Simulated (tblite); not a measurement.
Compound: C5H12O3Si.
Numbering: `[CH3:1][CH2:2][O:3][CH2:4][C@H:5]1[O:6][CH2:7][SiH2:8][O:9]1` (hydrogens: H10, H11, H12 on C1; H13, H14 on C2; H15, H16 on C4; H17 on C5; H18, H19 on C7; H20, H21 on Si8)

Structure used (GFN2-xTB), in Å, numbered top down from 1:
```
atom  x, y, z in Å
C1    -1.973    0.546    1.745
C2    -1.988    0.098    0.293
O3    -0.661    0.064   -0.186
C4    -0.550   -0.341   -1.520
C5     0.941   -0.575   -1.822
O6     1.679    0.602   -1.791
C7     2.060    0.945   -0.457
Si8    2.042   -0.758    0.416
O9     1.446   -1.501   -0.919
H10   -1.406   -0.160    2.346
H11   -1.505    1.523    1.826
H12   -2.990    0.603    2.124
H13   -2.582    0.797   -0.316
H14   -2.443   -0.901    0.202
H15   -1.093   -1.283   -1.690
H16   -0.939    0.427   -2.204
H17    1.037   -0.981   -2.839
H18    1.349    1.662   -0.038
H19    3.035    1.424   -0.532
H20    3.366   -1.338    0.609
H21    1.167   -0.835    1.575
```

Computed values, GFN2-xTB/tblite, gas phase, harmonic and unscaled. Errors from tens to a few hundred cm⁻¹ against measured bands are possible. Modes of hydrogen on silicon can be 10 to 20 % off. One conformer, not necessarily the lowest.

Harmonic wavenumbers (cm⁻¹): 50.6, 60.3, 87.9, 135.7, 168.6, 186.4, 210.2, 297.5, 361.4, 418.8, 450.6, 477.8, 578.6, 593.6, 654.1, 728.2, 783.5, 790.1, 811.7, 829.7, 839.3, 889.5, 934.0, 964.6, 991.0, 1061.2, 1082.9, 1111.8, 1131.5, 1144.7, 1150.7, 1175.1, 1211.2, 1238.4, 1253.1, 1273.1, 1299.7, 1319.0, 1349.4, 1400.6, 1465.9, 1468.2, 1474.2, 1491.4, 1495.2, 2306.0, 2343.0, 2839.0, 2864.9, 2872.8, 2891.2, 2902.3, 2923.7, 2977.2, 3047.8, 3051.9, 3055.1.

A = 2193, B = 1004, C = 879.9 MHz; mass 148.056 u (most abundant isotopes); point group C1, symmetry number 1.

Problem. Zero-point energy?

Solution. ½Σν̃ = 36483 cm⁻¹ = 436.43 kJ/mol.

Problem. Give the ideal-gas entropy at 400 K and 1 bar in the rigid-rotor, harmonic-oscillator model (classical rotation).

Solution. Translation 177.29, rotation 127.08, vibration 178.32: S = 482.7 J/(mol K).

Problem. And Cp and H(400 K) − H(0)?

Solution. Cp = 219.95 J/(mol K), of which vibrations give 186.69 (their classical limit is 57 R = 473.9); H(400 K) − H(0) = 50.34 kJ/mol without the zero-point energy, 37.04 from vibrations.

Problem. Which modes carry the vibrational entropy at 400 K?

Solution. 50.6 cm⁻¹: 22.49; 60.3 cm⁻¹: 21.04; 87.9 cm⁻¹: 17.92; 135.7 cm⁻¹: 14.36; 168.6 cm⁻¹: 12.60; 186.4 cm⁻¹: 11.79 J/(mol K); the other 51 give 78.12 together.

Problem. How do the functions run with temperature in this model?

Solution. 
| T (K) | S (J/(mol K)) | Cp (J/(mol K)) | H − H(0) (kJ/mol) | G − H(0) (kJ/mol) | ln q(vib) |
| --- | --- | --- | --- | --- | --- |
| 50 | 249.9 | 58.0 | 2.16 | -10.34 | 0.58 |
| 100 | 297.9 | 81.9 | 5.69 | -24.10 | 1.93 |
| 298.15 | 425.5 | 171.1 | 30.38 | -96.47 | 7.48 |
| 373.15 | 467.8 | 207.6 | 44.60 | -129.98 | 9.56 |
| 500 | 536.4 | 261.3 | 74.47 | -193.71 | 13.10 |
| 750 | 657.6 | 336.0 | 149.87 | -343.35 | 19.94 |
| 1000 | 761.3 | 383.9 | 240.27 | -521.05 | 26.40 |

q(vib) and H(0) count from the zero-point level.

Hindered rotation and anharmonicity are outside this model. Other conformers, if any are populated, would add a mixing term that is left out. The structure is chiral; the term R ln 2 for an equal mix with its mirror image is left out.

The GFN2-xTB harmonic vibrations run behind this (21 atoms in its input) took 0.87 s of wall time on one thread of Arm Neoverse V1, with a peak memory of 0.18 GiB. The host was shared with other jobs.
